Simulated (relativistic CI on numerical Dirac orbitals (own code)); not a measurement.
# Level scheme of Rg CX

Method of calculation: Dirac-Coulomb-Breit CI, KLI orbitals optimised for each configuration, model QED (radiative potential, 1s self-energy scaled to tabulated hydrogen-like ionisation energies up to Z = 110 and extrapolated), unscaled Slater integrals (own radial code, finite nucleus).

Configurations in the expansion: 1s2, 1s 2s, 1s 2p, 1s 3s, 1s 3p, 1s 3d, 1s 4s, 1s 4p, 1s 4d, 1s 4f, 1s 5s, 1s 5p, 1s 5d, 1s 5f, 1s 5g, 1s 6s, 1s 6p, 1s 6d, 2s2. Levels of other configurations are missing.

| No. | Configuration | Term | J | E (10³ cm⁻¹) | % | Next component (%) | Landé g | Lifetime (s) |
| --- | --- | --- | --- | --- | --- | --- | --- | --- |
| 1 | 1s2 | 1S | 0 | 0 | 100 |  |  |  |
| 2 | 1s 2s | 3S | 1 | 1220804 | 100 |  | 1.660 | 9.03e-16 |
| 3 | 1s 2p | 3P° | 1 | 1221062 | 67 | 33 1P° | 0.991 | 1.53e-17 |
| 4 | 1s 2p | 3P° | 0 | 1223283 | 100 |  |  |  |
| 5 | 1s 2s | 1S | 0 | 1224560 | 100 |  |  |  |
| 6 | 1s 2p | 3P° | 2 | 1314636 | 100 |  | 1.298 | 5.29e-16 |
| 7 | 1s 2p | 1P° | 1 | 1315251 | 67 | 33 3P° | 1.191 | 1.02e-17 |
| 8 | 1s 3p | 3P° | 1 | 1477104 | 67 | 33 1P° | 1.033 | 5.41e-17 |
| 9 | 1s 3s | 3S | 1 | 1477127 | 100 |  | 1.701 | 3.01e-16 |
| 10 | 1s 3p | 3P° | 0 | 1477646 | 100 |  |  | 1.66e-16 |
| 11 | 1s 3s | 1S | 0 | 1478103 | 100 |  |  | 3.55e-16 |
| 12 | 1s 3p | 3P° | 2 | 1505004 | 100 |  | 1.335 | 4.66e-16 |
| 13 | 1s 3d | 3D | 2 | 1505023 | 60 | 40 1D | 0.934 | 7.95e-17 |
| 14 | 1s 3d | 3D | 1 | 1505139 | 100 |  | 0.584 | 8.39e-17 |
| 15 | 1s 3p | 1P° | 1 | 1505208 | 67 | 33 3P° | 1.252 | 3.20e-17 |
| 16 | 1s 3d | 3D | 3 | 1510997 | 100 |  | 1.212 | 1.06e-16 |
| 17 | 1s 3d | 1D | 2 | 1511062 | 60 | 40 3D | 1.114 | 9.97e-17 |
| 18 | 1s 4p | 3P° | 1 | 1562189 | 67 | 33 1P° | 1.047 | 1.30e-16 |
| 19 | 1s 4s | 3S | 1 | 1562208 | 100 |  | 1.715 | 5.05e-16 |
| 20 | 1s 4p | 3P° | 0 | 1562396 | 100 |  |  | 3.01e-16 |
| 21 | 1s 4s | 1S | 0 | 1562591 | 100 |  |  | 5.67e-16 |
| 22 | 1s 4p | 3P° | 2 | 1573698 | 100 |  | 1.348 | 7.48e-16 |
| 23 | 1s 4d | 3D | 2 | 1573710 | 60 | 40 1D | 0.947 | 1.77e-16 |
| 24 | 1s 4d | 3D | 1 | 1573759 | 100 |  | 0.606 | 1.89e-16 |
| 25 | 1s 4p | 1P° | 1 | 1573787 | 67 | 33 3P° | 1.274 | 7.35e-17 |
| 26 | 1s 4f | 3F° | 3 | 1576261 | 57 | 43 1F° | 0.939 | 4.37e-16 |
| 27 | 1s 4d | 3D | 3 | 1576265 | 100 |  | 1.226 | 2.43e-16 |
| 28 | 1s 4f | 3F° | 2 | 1576280 | 100 |  | 0.732 | 4.37e-16 |
| 29 | 1s 4d | 1D | 2 | 1576293 | 60 | 40 3D | 1.133 | 2.24e-16 |
| 30 | 1s 4f | 3F° | 4 | 1577441 | 100 |  | 1.165 | 4.74e-16 |

Energies count from the lowest computed level; ° marks odd parity; lifetimes are radiative, by E1, M1, E2, M2 decay to levels of this space only; some are left blank where a channel outside the calculation adds to the decay or the decay crosses a small, uncertain gap.

The mean weight of the leading LS term, summed over parents, in these 30 levels is 87 %, and that of the leading jj configuration (from the same eigenvectors) 100 %, so jj coupling describes them better and the LS labels are nominal.

At this charge energies of transitions that change n are usually good to better than 1 %, and those within a shell (Δn = 0) to a few per cent.

LS names give the leading component of a level, which can be under half, so a name can repeat, a term be missing and a line seem to break the LS rules.

Run time: a run of the calculation behind this took 2.7 s on one thread (processor not recorded).
